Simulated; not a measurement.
Ra30+, 58 electrons, occupied as [Kr] 4d10 4f12 (the NIST ground configuration). Method: Dirac Kohn-Sham, BLYP, spin-unpolarised, spherical densities, finite nucleus; open shells fill j = l - 1/2 first; Fermi nuclear charge, rms radius 5.7211 fm; computed with a radial shooting solver on a logarithmic mesh with Libxc functionals.

Normalised radial functions P(r) = r R(r) (large component), r in bohr:

r,4p1/2,4d5/2,4f5/2
0.0006419,0.0272,0.0000,0.0000
0.0007237,0.0304,0.0000,0.0000
0.0008225,0.0343,0.0000,0.0000
0.0009274,0.0384,0.0000,0.0000
0.001046,0.0430,0.0000,0.0000
0.001179,0.0483,0.0000,0.0000
0.00134,0.0547,0.0001,0.0000
0.001511,0.0616,0.0001,0.0000
0.001703,0.0695,0.0001,0.0000
0.001921,0.0785,0.0002,0.0000
0.002165,0.0888,0.0003,0.0000
0.002461,0.1015,0.0004,0.0000
0.002775,0.1153,0.0005,0.0000
0.003129,0.1311,0.0007,0.0000
0.003528,0.1493,0.0010,0.0000
0.004009,0.1717,0.0014,0.0000
0.004521,0.1958,0.0020,0.0000
0.005097,0.2233,0.0028,0.0000
0.005747,0.2547,0.0039,0.0001
0.006479,0.2902,0.0055,0.0001
0.007364,0.3330,0.0078,0.0001
0.008303,0.3778,0.0108,0.0002
0.009362,0.4272,0.0149,0.0003
0.01056,0.4809,0.0204,0.0004
0.012,0.5422,0.0285,0.0007
0.01353,0.6021,0.0388,0.0010
0.01525,0.6625,0.0525,0.0016
0.0172,0.7207,0.0707,0.0024
0.01939,0.7730,0.0944,0.0036
0.02204,0.8170,0.1275,0.0055
0.02484,0.8409,0.1674,0.0083
0.02801,0.8411,0.2176,0.0124
0.03158,0.8100,0.2797,0.0183
0.0359,0.7341,0.3605,0.0275
0.04047,0.6158,0.4505,0.0401
0.04563,0.4481,0.5536,0.0578
0.05145,0.2310,0.6675,0.0825
0.05801,-0.0292,0.7873,0.1165
0.06593,-0.3383,0.9128,0.1658
0.07434,-0.6334,1.0163,0.2275
0.08382,-0.9012,1.0909,0.3073
0.0945,-1.1036,1.1191,0.4079
0.1074,-1.2027,1.0774,0.5403
0.1211,-1.1499,0.9536,0.6881
0.1365,-0.9355,0.7369,0.8564
0.154,-0.5619,0.4268,1.0396
0.1736,-0.0589,0.0361,1.2285
0.1973,0.5553,-0.4378,1.4214
0.2224,1.1220,-0.8913,1.5775
0.2508,1.5955,-1.3023,1.6925
0.2828,1.9065,-1.6209,1.7508
0.3214,2.0163,-1.8150,1.7384
0.3624,1.9141,-1.8409,1.6531
0.4086,1.6558,-1.7230,1.5020
0.4606,1.3075,-1.4917,1.2987
0.5194,0.9403,-1.1926,1.0628
0.5903,0.5931,-0.8561,0.8014
0.6656,0.3445,-0.5707,0.5718
0.7504,0.1778,-0.3440,0.3763
0.8461,0.0805,-0.1854,0.2261
0.9616,0.0295,-0.0837,0.1172
1.084,0.0097,-0.0345,0.0562
1.222,0.0027,-0.0121,0.0236

4p1/2: eigenvalue -1870.2 eV, 2 radial nodes at r = 0.0573, 0.176 bohr, <r> = 0.337 bohr, 90 % of the charge inside 0.487 bohr. 4d5/2: eigenvalue -1417.7 eV, 1 radial node at r = 0.175 bohr, <r> = 0.374 bohr, 90 % of the charge inside 0.551 bohr. 4f5/2: eigenvalue -1118.7 eV, 0 radial nodes, <r> = 0.358 bohr, 90 % of the charge inside 0.548 bohr.

Timing: the run behind this needed 0.1 s (wall time) on one thread (processor not recorded).
